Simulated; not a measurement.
A set of 12 reactions (substitution), with CCSD(T)/CBS values in kJ/mol:

```tsv
reaction	ΔE
`COc1ccc(C(=O)O)cc1` + `O[SiH2][SiH3]` → `O=C(O)O[SiH2][SiH3]` + `COc1ccccc1`	4.5
`CC(C)CCO` + `OCCO` → `OCCOCCO` + `CCC`	37.6
`[CH3][Al]([NH2])[NH2]` + `C[O][Sn]([OH])([F])[F]` → `C[O][Sn]([F])([F])[O]C` + `[NH2][AlH][NH2]`	104.1
`C=NC1C=N1` + H–F → `FC1C=N1` + `C=N`	34.8
`CB/C=C/Br` + H–F → `F/C=C/Br` + `BC`	128.1
`C=NC(=C)C` + `[SH][InH2]` → `C[S][InH2]` + `C=CN=C`	32.7
`N=CC(F)F` + CH₃NH₂ → `CNC=N` + `FCF`	-24.5
`CC(C)[Si]O` + `[OH][Ga]([Cl])[Cl]` → `C[O][Ga]([Cl])[Cl]` + `CC[Si]O`	54.8
`BCB(C)C` + `OBS` → `BCSBO` + `CBC`	49.6
`CC(C)CCO` + `[NH]=[W](=[NH])([OH])[OH]` → `C[O][W](=[NH])(=[NH])[OH]` + `CCCCO`	55.0
`CC(C)[Si]O` + `[OH][Ga]([F])[F]` → `C[O][Ga]([F])[F]` + `CC[Si]O`	57.6
`C[Si@H]1C[C@H]1Cl` + `P[SeH]` → `C[Se]P` + `ClC1C[SiH2]1`	48.9
```

Isolated molecules relaxed with PBE0-D4/def2-TZVP; ΔE leaves out vibrations. CCSD(T)/CBS is the MP2 limit (def2-TZVPP, def2-QZVPP) plus CCSD(T) − MP2 in def2-TZVPP, frozen cores. This one scheme is used for every species. Double bonds are as drawn, so ΔE can hold a change between cis and trans. DFT in def2-TZVPP. B3LYP here is the variant with VWN-RPA as its local correlation; programs differ in this. Elements past krypton have def2 core potentials. For Br, Ga, In, Se, Sn, W outer-core shells are correlated without core-valence functions, which leaves a few kJ/mol of doubt a bond. Scalar relativity is left out up to krypton. Each species was taken in one conformer, which may not be the lowest. Close contacts that the SMILES don't draw, and that count in the energies: S···B 2.14 Å in `BCSBO`.

(1) Give the mean, mean absolute and largest difference (level minus CCSD(T)/CBS, kJ/mol) for: r2SCAN-D4, B3LYP-D4, ωB97X-V, ωB97M-V, B2PLYP, r2SCAN, PBE0, MP2/def2-TZVPP, SCS-MP2/def2-TZVPP, CCSD/def2-TZVPP, HF/def2-QZVPP, MP2/def2-QZVPP, HF/CBS(def2), CCSD/CBS(def2). (An estimate is asked.)

The largest T1 diagnostic in the set is 0.020, for `[NH]=[W](=[NH])([OH])[OH]` (customary mark 0.02).

CCSD(T)/CBS is a level of theory with its own doubt, and the functionals carry their triple-zeta basis error, so these figures describe this set and don't rank the functionals.

## Answers

(1) Computed: 
| level | mean | mean absolute | largest |
| --- | --- | --- | --- |
| r2SCAN-D4 | -4.4 | 5.2 | -13.3 |
| B3LYP-D4 | -6.7 | 7.2 | -13.5 |
| ωB97X-V | -6.0 | 7.6 | -21.8 |
| ωB97M-V | -3.3 | 4.8 | -16.0 |
| B2PLYP | -5.6 | 6.0 | -12.2 |
| r2SCAN | -5.1 | 5.7 | -12.9 |
| PBE0 | -5.4 | 5.7 | -13.2 |
| MP2/def2-TZVPP | 2.7 | 4.7 | 8.5 |
| SCS-MP2/def2-TZVPP | -1.9 | 2.8 | -4.9 |
| CCSD/def2-TZVPP | -2.0 | 4.6 | -9.0 |
| HF/def2-QZVPP | -12.0 | 17.1 | -31.3 |
| MP2/def2-QZVPP | 3.4 | 5.6 | 10.9 |
| HF/CBS(def2) | -12.1 | 17.1 | -31.3 |
| CCSD/CBS(def2) | -0.6 | 2.4 | 6.6 |

Wall times of runs on species here (2 to 19 atoms): PBE0-D4/def2-TZVPP single point (44 runs), 0.15 to 13 s each on 2 to 4 threads, plus one NVIDIA H100 GPU for 6 of the runs; wB97X-V/def2-TZVPP single point (44 runs), 0.4 to 17 s each on 2 to 4 threads, plus one NVIDIA H100 GPU for 6 of the runs; MP2/def2-QZVPP single point (37 runs), 3.3 to 46 s each on 2 to 4 threads, plus one NVIDIA H100 GPU for 7 of the runs; PBE0-D4/def2-TZVP vibrational analysis (34 runs), 1.2 s to 5.2 min each on 2 to 4 threads, plus one NVIDIA H100 GPU for 3 of the runs. They ran on various AMD EPYC, Arm Neoverse and Intel Xeon processors (where recorded). Some hosts and some GPUs were shared, so the times are rough. The program was a development build.
